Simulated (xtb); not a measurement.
In(H)2(iPr) (C3H9In), SMILES [CH]([InH2])(C)C. All values are semi-empirical tight-binding results from xtb (GFN2-xTB unless named), good for trends rather than for accurate numbers. Coordinates come from a GFN2-xTB optimisation. The structure was generated by enumeration; whether it is a known compound was not checked.

A frequency run showed that this geometry is not a minimum.

For metal compounds this method's bond lengths and energies can be far off.

Task: Estimate the properties. (Estimate from the structure and the level; the computed values follow.)

Result: 
- orbital gap: 3.58 eV
